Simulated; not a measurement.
The same group exchange along the group B, Al, Ga, In.

Isolated molecules relaxed with PBE0-D4/def2-TZVP; ΔE leaves out vibrations. CCSD(T)/CBS adds triple-zeta CCSD(T) − MP2 to the extrapolated MP2 energy (def2 sets, frozen cores). This one scheme is used for every species. Functionals use def2-TZVPP. Elements past krypton have def2 core potentials. For Ga, In outer-core shells are correlated without core-valence functions, which leaves a few kJ/mol of doubt a bond. Scalar relativity is left out up to krypton.

| reaction | CCSD(T)/def2-SVP (eV) | RPA@PBE/def2-TZVPP (eV) |
| --- | --- | --- |
| `FB(F)[SiH3]` + `C=C=C=O` → `O=C=C=C[SiH3]` + `FBF` | -0.25 | -0.23 |
| `[F][Al]([F])[SiH3]` + `C=C=C=O` → `O=C=C=C[SiH3]` + `[F][AlH][F]` | 0.13 | 0.10 |
| `[F][Ga]([F])[SiH3]` + `C=C=C=O` → `O=C=C=C[SiH3]` + `[F][GaH][F]` | 0.33 | 0.30 |
| `[F][In]([F])[SiH3]` + `C=C=C=O` → `O=C=C=C[SiH3]` + `[F][InH][F]` | 0.52 | 0.46 |

Problem. Give the CCSD(T)/CBS values in the same order. (Best estimate.)

Solution. The program gave: -0.26, 0.10, 0.32, 0.50 eV.

Largest T1 diagnostic: 0.018, for `C=C=C=O`.

Wall-clock times of runs on species here (4 to 9 atoms): CCSD(T)/def2-SVP single point (10 runs), 0.4 to 4.6 s each; PBE0-D4/def2-TZVP vibrational analysis (10 runs), 9 s to 2.6 min each. They ran on 2 to 4 threads of various AMD EPYC and Arm Neoverse processors (where recorded). Some hosts were shared with other jobs. The program was a development build.
